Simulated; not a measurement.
Values are calculated unless marked as measured or tabulated.
The indium ion In+, 48 electrons, occupied as [Kr] 4d10 4f2 (not the ground configuration). Code: a radial shooting solver on a logarithmic mesh with Libxc functionals. Model: scalar-relativistic Kohn-Sham, PBE, spin-unpolarised, spherical densities, point nucleus.

Unscreened Slater integrals over Kohn-Sham orbitals (hartree).

| integral | value |
|---|---|
| F0(4f,4f) | 0.13896 |
| F2(4f,4f) | 0.073539 |
| F4(4f,4f) | 0.048196 |
| F6(4f,4f) | 0.035367 |
| F0(4f,4d) | 0.18018 |
| F2(4f,4d) | 0.016270 |
| F4(4f,4d) | 0.0048766 |
| G1(4f,4d) | 0.0061733 |
| G3(4f,4d) | 0.0034525 |
| G5(4f,4d) | 0.0023382 |
| F0(4f,4p) | 0.18054 |
| F2(4f,4p) | 0.011030 |
| G2(4f,4p) | 0.0021877 |
| G4(4f,4p) | 0.0014129 |
| F0(4f,4s) | 0.18062 |
| G3(4f,4s) | 0.0013554 |
| F0(4d,4d) | 0.78652 |
| F2(4d,4d) | 0.39370 |
| F4(4d,4d) | 0.25840 |
| F0(4d,4p) | 0.86723 |
| F2(4d,4p) | 0.43238 |
| G1(4d,4p) | 0.54715 |
| G3(4d,4p) | 0.33565 |
| F0(4d,4s) | 0.89391 |
| G2(4d,4s) | 0.40777 |
| F0(4p,4p) | 0.97733 |
| F2(4p,4p) | 0.51249 |
| F0(4p,4s) | 1.0158 |
| G1(4p,4s) | 0.68994 |
| F0(4s,4s) | 1.0597 |

Derived for the open shells (J is the average intra-shell exchange parameter used in DFT+U). 4f: F4/F2 = 0.655, F6/F2 = 0.481, J = (286 F2 + 195 F4 + 250 F6)/6435 = 0.006103 hartree.

Time and hardware: the run behind this took 0.11 s (wall time) on one thread (processor not recorded).
